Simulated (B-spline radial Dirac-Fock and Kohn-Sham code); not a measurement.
**X-ray scattering factor of Cl⁻**

System: chlorine as Cl⁻, [Ne] 3s2 3p6, inside a Watson sphere of charge +1 and radius 1.81 Å (a model of the Madelung potential; inside it an electron's potential energy is lowered by 8.0 eV).

These are calculated numbers from an atomic code on a B-spline grid; the model is Dirac-Fock densities. f₀ is the Fourier transform of the spherical electron density, S the Waller-Hartree incoherent function, and s = sin θ/λ.

| s (Å⁻¹) | f₀ | S |
| --- | --- | --- |
| 0 | 18.000 | 0.000 |
| 0.03 | 17.763 | 0.308 |
| 0.04 | 17.584 | 0.535 |
| 0.05 | 17.361 | 0.810 |
| 0.06 | 17.098 | 1.123 |
| 0.07 | 16.799 | 1.466 |
| 0.08 | 16.472 | 1.828 |
| 0.1 | 15.750 | 2.577 |
| 0.13 | 14.583 | 3.675 |
| 0.16 | 13.419 | 4.680 |
| 0.19 | 12.342 | 5.580 |
| 0.23 | 11.107 | 6.633 |
| 0.29 | 9.707 | 7.922 |
| 0.35 | 8.741 | 8.897 |
| 0.43 | 7.870 | 9.856 |
| 0.53 | 7.086 | 10.787 |
| 0.65 | 6.260 | 11.763 |
| 0.8 | 5.249 | 12.852 |
| 0.98 | 4.136 | 13.933 |
| 1.21 | 3.031 | 14.939 |
| 1.48 | 2.207 | 15.697 |
| 1.82 | 1.664 | 16.269 |
| 2.24 | 1.355 | 16.710 |

f₀ starts at the number of electrons, 18, and has fallen to half at s ≈ 0.33 Å⁻¹. The sum of ⟨r²⟩ over the electrons is 36.31 bohr².
